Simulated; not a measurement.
Basis sets compared for YMe3 (C₃H₉Y). The state is a singlet with charge 0. Geometry PBE-D4/def2-SVP. The program on 4 threads of Arm Neoverse V1 on a shared host; times are rough, and most runs start from earlier orbitals.

```xyz
13

Y     0.514    0.811   -0.112
C     1.848   -1.078    0.207
H     2.023   -1.643   -0.737
H     1.329   -1.776    0.906
H     2.850   -0.875    0.656
C    -0.919    0.897    1.728
H    -1.846    0.322    1.494
H    -1.253    1.922    2.017
H    -0.475    0.431    2.637
C    -0.833    0.330   -1.956
H    -1.881    0.682   -1.817
H    -0.884   -0.776   -2.096
H    -0.474    0.751   -2.925
```

In the def2 sets Y takes a core potential; there is no spin–orbit coupling.

| level | functions | energy (Eh) | HOMO (eV) | LUMO (eV) | wall time |
| --- | --- | --- | --- | --- | --- |
| PBE-D4/def2-SVP | 118 | -157.7513 | -4.97 | -2.24 | 1.1 s |
| PBE-D4/def2-TZVP | 187 | -157.8987 | -5.15 | -2.38 | 1.8 s |
| r2SCAN-D4/def2-TZVP | 187 | -158.0047 | -5.34 | -1.98 | 4.3 s |
| PBE0-D4/def2-SVP | 118 | -157.7640 | -6.21 | -1.64 | 1.4 s |
| PBE0-D4/def2-TZVP (with forces) | 187 | -157.9054 | -6.34 | -1.75 | 6 s |

Question: Estimate the rows for PBE-D4/def2-TZVPD, r2SCAN-D4/def2-TZVPD, PBE0-D4/def2-TZVPD.

Answer: 
```csv
level,functions,energy (Eh),HOMO (eV),LUMO (eV),wall time
PBE-D4/def2-TZVPD,232,-157.8995,-5.17,-2.40,2.7 s
r2SCAN-D4/def2-TZVPD,232,-158.0053,-5.35,-1.98,5.5 s
PBE0-D4/def2-TZVPD,232,-157.9061,-6.35,-1.76,4.3 s
```
